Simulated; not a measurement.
Geometry optimisation, DFT r2SCAN, scalar-relativistic, plane waves, PAW.

The input (input.yaml):

```yaml
crystal:
  lattice:
    - [7.67918, 0.0, 0.0]
    - [3.83959, 6.650365, 0.0]
    - [0.0, 0.0, 19.128765]
  atoms:
    - { symbol: H, position: [0.1666667, 0.1666667, 0.0522773] }
    - { symbol: H, position: [0.6666667, 0.1666667, 0.0522773] }
    - { symbol: H, position: [0.1666667, 0.6666667, 0.0522773] }
    - { symbol: H, position: [0.6666667, 0.6666667, 0.0522773] }
    - { symbol: Si, position: [0.1666667, 0.1666667, 0.1306932] }
    - { symbol: Si, position: [0.6666667, 0.1666667, 0.1306932] }
    - { symbol: Si, position: [0.1666667, 0.6666667, 0.1306932] }
    - { symbol: Si, position: [0.6666667, 0.6666667, 0.1306932] }
    - { symbol: Si, position: [-0.1666667, 0.3333333, 0.1716657] }
    - { symbol: Si, position: [0.3333333, 0.3333333, 0.1716657] }
    - { symbol: Si, position: [-0.1666667, 0.8333333, 0.1716657] }
    - { symbol: Si, position: [0.3333333, 0.8333333, 0.1716657] }
    - { symbol: Si, position: [-0.1666667, 0.3333333, 0.2945832] }
    - { symbol: Si, position: [0.3333333, 0.3333333, 0.2945832] }
    - { symbol: Si, position: [-0.1666667, 0.8333333, 0.2945832] }
    - { symbol: Si, position: [0.3333333, 0.8333333, 0.2945832] }
    - { symbol: Si, position: [0.0, 0.0, 0.3355556] }
    - { symbol: Si, position: [0.5, 0.0, 0.3355556] }
    - { symbol: Si, position: [0.0, 0.5, 0.3355556] }
    - { symbol: Si, position: [0.5, 0.5, 0.3355556] }
    - { symbol: F, position: [0.5, 0.0, 0.4249498] }
    - { symbol: F, position: [0.0, 0.5, 0.4249498] }
    - { symbol: F, position: [0.5, 0.5, 0.4249498] }
    - { symbol: H, position: [0.6594197, 0.6589659, 0.4087438] }
basis:
  ecutwfc: 500.0
kpoints:
  mp_grid: { grid: [2, 2, 1] }
hamiltonian:
  xc: r2scan
  pseudopotentials: { kind: paw, paw: { folder: soft_1 } }
scf:
  occupations: { method: gaussian, width: 0.02 }
  lower_state_search: "off"
relax:
  f_tol: 0.03
  max_steps: 60
  adjacent_minimum: "off"
  constraints: [{ sites: [0, 1, 2, 3, 4, 5, 6, 7] }]
```

Command:

```bash
$ dft run input.yaml --threads 4 --pin off --max-ram 10240MiB --backend cpu --events-out ev --progress --plain --runs-dir out
```

Question: Where does it end, and by what steps?

Answer: The run converged. Limits of this set-up: thin slab, slab without dipole correction, open-shell adsorbate without spin. After 14 steps the energy has fallen by 2.341 eV; F23 moved furthest, 0.86 Å. Joined: Si20–H24 (2.54 → 1.51 Å).

```json
{"step": "0", "energy less start (eV)": "0.0000", "largest force component (eV/Å)": "2.221", "accepted": "yes"}
{"step": "1", "energy less start (eV)": "-0.6661", "largest force component (eV/Å)": "1.882", "accepted": "yes"}
{"step": "2", "energy less start (eV)": "-1.2269", "largest force component (eV/Å)": "1.352", "accepted": "yes"}
{"step": "3", "energy less start (eV)": "-1.6023", "largest force component (eV/Å)": "0.629", "accepted": "yes"}
{"step": "4", "energy less start (eV)": "-1.8051", "largest force component (eV/Å)": "0.382", "accepted": "yes"}
{"step": "5", "energy less start (eV)": "-1.9680", "largest force component (eV/Å)": "0.478", "accepted": "yes"}
{"step": "6", "energy less start (eV)": "-1.9740", "largest force component (eV/Å)": "1.157", "accepted": "yes"}
{"step": "7", "energy less start (eV)": "-2.1227", "largest force component (eV/Å)": "0.548", "accepted": "yes"}
{"step": "8", "energy less start (eV)": "-2.2099", "largest force component (eV/Å)": "0.210", "accepted": "yes"}
{"step": "9", "energy less start (eV)": "-2.2729", "largest force component (eV/Å)": "0.252", "accepted": "yes"}
{"step": "10", "energy less start (eV)": "-2.3181", "largest force component (eV/Å)": "0.203", "accepted": "yes"}
{"step": "11", "energy less start (eV)": "-2.3232", "largest force component (eV/Å)": "0.145", "accepted": "yes"}
{"step": "12", "energy less start (eV)": "-2.3312", "largest force component (eV/Å)": "0.254", "accepted": "yes"}
{"step": "13", "energy less start (eV)": "-2.3401", "largest force component (eV/Å)": "0.076", "accepted": "yes"}
{"step": "14", "energy less start (eV)": "-2.3411", "largest force component (eV/Å)": "0.024", "accepted": "yes"}
```

```xyz
24
Lattice="7.6792 0.0000 0.0000 3.8396 6.6504 0.0000 0.0000 0.0000 19.1288" Properties=species:S:1:pos:R:3
H 1.920 1.108 1.000
H 5.759 1.108 1.000
H 3.840 4.434 1.000
H 7.679 4.434 1.000
Si 1.920 1.108 2.500
Si 5.759 1.108 2.500
Si 3.840 4.434 2.500
Si 7.679 4.434 2.500
Si -0.002 2.218 3.273
Si 3.848 2.221 3.261
Si 1.919 5.541 3.247
Si 5.759 5.539 3.273
Si 0.021 2.321 5.646
Si 3.996 2.307 5.593
Si 1.926 5.546 5.603
Si 5.859 5.506 5.645
Si 0.074 0.043 5.832
Si 3.898 0.105 6.362
Si 2.042 3.324 6.363
Si 5.935 3.424 6.813
F 3.884 0.087 7.968
F 2.020 3.322 7.969
F 5.025 2.887 8.061
H 6.964 4.023 7.743
```

Whether the end is a true minimum wasn't checked by a vibrational analysis.

Time of the run: 6.7 min on 4 threads of Intel(R) Xeon(R) Platinum 8259CL CPU @ 2.50GHz (Skylake/Cascade Lake) (shared host), peak memory 3.5 GiB.
